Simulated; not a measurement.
# A barrier at the coupled-cluster level

Start structure (C$_{2}$H$_{9}$BO, singlet), relaxed at PBE0-D4/def2-TZVP:

```json
{"atom": "B1", "x (Å)": "-0.1129", "y (Å)": "-0.3010", "z (Å)": "0.7570"}
{"atom": "C2", "x (Å)": "-0.9839", "y (Å)": "0.8498", "z (Å)": "1.4320"}
{"atom": "H3", "x (Å)": "-0.6301", "y (Å)": "-1.3922", "z (Å)": "0.6703"}
{"atom": "H4", "x (Å)": "1.0545", "y (Å)": "-0.3475", "z (Å)": "1.0993"}
{"atom": "H5", "x (Å)": "0.3006", "y (Å)": "1.0534", "z (Å)": "-0.8729"}
{"atom": "O6", "x (Å)": "-0.0044", "y (Å)": "0.1392", "z (Å)": "-0.8493"}
{"atom": "C7", "x (Å)": "0.8511", "y (Å)": "-0.6891", "z (Å)": "-1.6434"}
{"atom": "H8", "x (Å)": "-1.0875", "y (Å)": "0.6324", "z (Å)": "2.5002"}
{"atom": "H9", "x (Å)": "-1.9982", "y (Å)": "0.9236", "z (Å)": "1.0264"}
{"atom": "H10", "x (Å)": "-0.5260", "y (Å)": "1.8466", "z (Å)": "1.3763"}
{"atom": "H11", "x (Å)": "1.8586", "y (Å)": "-0.7046", "z (Å)": "-1.2247"}
{"atom": "H12", "x (Å)": "0.8534", "y (Å)": "-0.3229", "z (Å)": "-2.6702"}
{"atom": "H13", "x (Å)": "0.4247", "y (Å)": "-1.6879", "z (Å)": "-1.6007"}
```

The step: CH₅B ([BH2][CH3]) + CH₄O ([CH3][OH]) → CH₅BO ([BH2][O][CH3]) + CH₄; bonds formed: C2–H5; dative contacts that become bonds: B1–O6; bonds broken: B1–C2, H5–O6. Basis: def2-TZVPP and def2-QZVPP; cores frozen in the correlated methods. Extrapolation: Hartree–Fock as exp(−7.88 √X), correlation as X^−2.97. Energies below are by CCSD(T) at an estimated basis limit (MP2 extrapolated from triple and quadruple zeta, plus CCSD(T) − MP2 in triple zeta).

(1) What are the electronic barrier and the energy of the step, from the start structure to the end structure? (Judge from chemistry; the value comes from the calculation.)

The T1 diagnostic stays at or below 0.013.

Answers

(1) Computed: Barrier 1.300 eV; step energy -0.972 eV (downhill); reverse barrier, their difference, 2.272 eV. Barrier and step energy count from the start structure, the reverse barrier from the end structure.

The saddle point: One imaginary mode of 1341i cm⁻¹.
```csv
pair,start (Å),saddle (Å),end (Å)
B1–O6,1.67,1.56,1.34
C2–H5,2.65,1.38,1.09
B1–C2,1.59,1.78,3.46
H5–O6,0.96,1.25,3.05
```

Zero-point energy (harmonic, PBE0-D4): ZPE is 3.082 eV at the start and 2.947 eV at the saddle, so the barrier goes from 1.300 to 1.166 eV.

The step is the kind of ligand exchange by which a precursor binds to a hydroxyl group, or is hydrolysed, in atomic layer deposition of oxides.

Labels in which every atom is bracketed show which atoms are joined, not bond orders.

For scale, one of the runs: CCSD(T)/def2-TZVPP, 250 basis functions, launched by `dft run in.yaml --threads 4 --pin off --events-out ev --progress --plain --max-ram 9574MiB`. Hardware: 4 CPU threads of an Intel Xeon 6975P-C, shared host. Wall time 39 s; peak host memory 6.2 GiB.
